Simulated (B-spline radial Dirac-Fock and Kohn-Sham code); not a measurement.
Binding energies of Lr³⁺

System: the Lr³⁺ ion, configuration [Rn] 5f12 7s2 (an excited configuration); nuclear rms radius 5.9465 fm (A = 266).

Level of theory: ΔSCF Dirac-Fock with Breit, self-energy and vacuum polarisation, finite nucleus, configuration average; a radial B-spline solver. The model has no electron correlation. Energies are counted from the vacuum level. Subshells whose hole state is unreliable or did not converge are left out.

All terms are in eV, carry their sign (relaxation lowers the binding energy) and add up to the binding energy; ⟨r⟩ is the mean radius of the orbital in the initial state.

```
subshell  −ε (Koopmans)  relaxation    Gaunt  retardation  self-energy  vacuum polarisation  binding energy  ⟨r⟩ (bohr)
      1s       154230.2     -117.55  -796.30        77.63      -550.54               164.80        153008.3       0.011
      2s        30378.8      -70.37  -103.61         8.49       -97.97                28.96         30144.3       0.047
   2p1/2        29399.9      -77.25  -172.51        14.48       -15.02                 5.21         29154.8       0.037
   2p3/2        22563.9      -68.33  -101.48        25.89        -9.09                -0.80         22410.1       0.049
      3s         8064.5      -40.91   -21.71         1.90       -22.97                 6.91          7987.7       0.123
   3p1/2         7613.3      -42.89   -35.47         2.33        -4.15                 1.38          7534.5       0.115
   3p3/2         5978.9      -37.97   -20.28         5.46        -2.54                -0.26          5923.4       0.136
   3d3/2         5286.4      -42.19   -15.58         1.61         1.30                -0.29          5231.3       0.117
   3d5/2         4982.1      -40.69   -11.05         1.75         0.57                -0.27          4932.4       0.123
      4s         2267.8      -20.41    -5.37         0.48        -6.36                 1.93          2238.0       0.265
   4p1/2         2055.3      -20.75    -8.83         0.54        -1.02                 0.37          2025.6       0.262
   4p3/2         1600.8      -18.15    -4.52         1.38        -0.60                -0.10          1578.8       0.301
   4d3/2         1268.7      -18.70    -2.81         0.24         0.42                -0.10          1247.8       0.294
   4d5/2         1189.1      -17.99    -1.68         0.29         0.23                -0.09          1169.9       0.305
      5s          583.2       -8.85    -1.30         0.11        -1.71                 0.52           572.0       0.539
   5p1/2          491.7       -8.57    -2.10         0.11        -0.22                 0.09           481.1       0.554
   5p3/2          371.9       -7.01    -0.94         0.33        -0.10                -0.04           364.2       0.633
   5d3/2          236.2       -6.23    -0.40         0.03         0.14                -0.03           229.7       0.687
   5d5/2          218.0       -5.81    -0.15         0.04         0.10                -0.03           212.2       0.714
      5f          62.74       -3.84     0.19        -0.04         0.09                -0.02           59.12       0.934
      6s          123.5       -1.96    -0.24         0.01        -0.36                 0.11           121.1       1.157
   6p1/2          91.35       -1.78    -0.36         0.01        -0.02                 0.01           89.21       1.257
   6p3/2          68.44       -1.15    -0.12         0.05         0.01                -0.01           67.21       1.488
      7s          31.81       -0.16    -0.03         0.00        -0.06                 0.02           31.58       2.724
```

For the deepest level, K (1s), the Breit terms make up -0.470 % of the binding energy, QED -0.252 % and orbital relaxation -0.077 %.

Values without a named source are computed, but for edge energies of neutral atoms, which are taken from tables.
